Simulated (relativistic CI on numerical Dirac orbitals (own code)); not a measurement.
# Fm³²⁺: what numerical and physical settings do to a radial Dirac CI calculation

Reference input:

```
atom Fm  Z=100  charge=32  electrons=68
nucleus A=257  rms_radius_fm=5.8852
hamiltonian dirac-coulomb  breit=on  qed=on  c_scale=1
orbitals kli  potential=per-configuration
slater_scale 1
correlation none
mixing on
grid step=0.0125 r_max=6.1
scf mixing=0.4 start=green max_iterations=150 tolerance=2e-08 node_fill=0.05
configurations
  [Xe] 4f14
  [Kr] 4d10 4f14 5s2 5p5 5d
  [Kr] 4d10 4f14 5s2 5p4 5d2
end
```

Computed lowest total energy -34331.88355 Ha, first excitation 1010789.5 cm⁻¹, 36 SCF steps. Runs with settings changed; * marks those that are bad on purpose:

```tsv
Changed	Outcome	Lowest level	ΔE (Ha)	First excitation (cm⁻¹)	SCF steps	Message
end of the grid at 18.3 bohr	converged	5p⁶ ¹S0	-7.28e-12	1010789.5	36	
Slater scale 0.6	converged	5p⁶ ¹S0	0.0805	1014766.8	36	
QED terms off	converged	5p⁶ ¹S0	-36.7	1012811.1	36	
start potential previous	converged	5p⁶ ¹S0	-8.13e-09	1010789.5	25	
grid step 0.08 *	converged	5p⁶ ¹S0	0.0155	1010763.4	36	
iteration limit 4 *	not converged				4	SCF of 1s2 2s2 2p6 3s2 3p6 3d10 4s2 4p6 4d10 4f14 5s2 5p6 did not converge
```
